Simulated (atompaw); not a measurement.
**LDA (PW92) PAW (atompaw) dataset for B (Z = 5), scalar-relativistic all-electron reference.**

atompaw 4.2.0.5 input, output lines left out:

```
B 5
LDA-PW scalarrelativistic loggrid 1500 logderivrange -3 5 201
2 2 0 0 0 0
2 0 1.75
2 1 1.25
0 0 0
c
v
v
1
3.00 2.65 2.50 2.55
y
1.4
n
y
1.1
n
custom rrkj gramschmidtortho besselshape
bessel
3.00
3.00
3.00
3.00
```

(1) Estimate the cutoffs (Ry, on a coarse ladder) from which the occupation-weighted sum of valence levels, in a spherical-Bessel basis at the reference potential, stays within 10 and 1 mRy of its value at 400 Ry.

(2) What does a ghost test show?

(3) Is the overlap operator S = 1 + Σ q|β⟩⟨β| positive definite (Bessel basis up to 400 Ry)?

Results:

(1) 6 Ry and 8 Ry.

(2) No extra level below or beside the all-electron valence levels (s, p, d, f tested).

(3) Yes: its lowest eigenvalue is 0.86 (s channel).

The atompaw run behind this took 0.61 s (wall time) on one thread (processor not recorded).
